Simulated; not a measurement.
`C[S][Sn][Cl]` and `C[O][Sn][Cl]` differ in one element.

PBE0-D4/def2-TZVP geometries, multiplicity 1. Each molecule was computed in one conformer, which needn't be the lowest.

Elements past krypton have def2 core potentials.

| property | `C[S][Sn][Cl]` |
| --- | --- |
| HOMO energy (B3LYP/def2-TZVPP) / eV | -7.02 |
| size of the dipole moment (B3LYP/def2-TZVPP) / D | 1.17 |
| LUMO energy (PBE/def2-TZVPP) / eV | -3.20 |
| size of the dipole moment (PBE/def2-TZVPP) / D | 1.04 |
| HOMO–LUMO gap (PBE/def2-TZVPP) / eV | 2.95 |
| LUMO energy (B3LYP/def2-TZVPP) / eV | -2.78 |

What does the change do to each property? (An estimate is asked.)

The program gave:
| property | `C[O][Sn][Cl]` | shift |
| --- | --- | --- |
| HOMO energy (B3LYP/def2-TZVPP) / eV | -7.66 | -0.64 |
| size of the dipole moment (B3LYP/def2-TZVPP) / D | 1.87 | 0.70 |
| LUMO energy (PBE/def2-TZVPP) / eV | -3.11 | 0.09 |
| size of the dipole moment (PBE/def2-TZVPP) / D | 1.73 | 0.69 |
| HOMO–LUMO gap (PBE/def2-TZVPP) / eV | 3.49 | 0.54 |
| LUMO energy (B3LYP/def2-TZVPP) / eV | -2.70 | 0.08 |

With PBE0 the HOMO falls by 0.62 eV and the LUMO rises by 0.10 eV, so the gap widens by about 0.72 eV. PBE moves the HOMO by -0.46 eV and ωB97M-V by -0.75 eV. Dipoles are sizes alone; their direction can turn.

B3LYP here is the variant with VWN-RPA as its local correlation; programs differ in this.

Wall times of runs on species here (7 atoms): PBE0-D4/def2-TZVPP single point (2 runs), 2 to 7.5 s each on 2 to 4 threads; B97M-V/def2-TZVPP single point (2 runs), 5.5 to 15 s each on 2 to 4 threads; PBE0-D4/def2-TZVP relaxation (2 runs), 21 to 57 s each on 2 to 4 threads; PBE0-D4/def2-TZVP vibrational analysis, 77 s on 4 threads. The processor was Intel Xeon Platinum 8259CL (where recorded). Some hosts were shared, and the program was a development build.
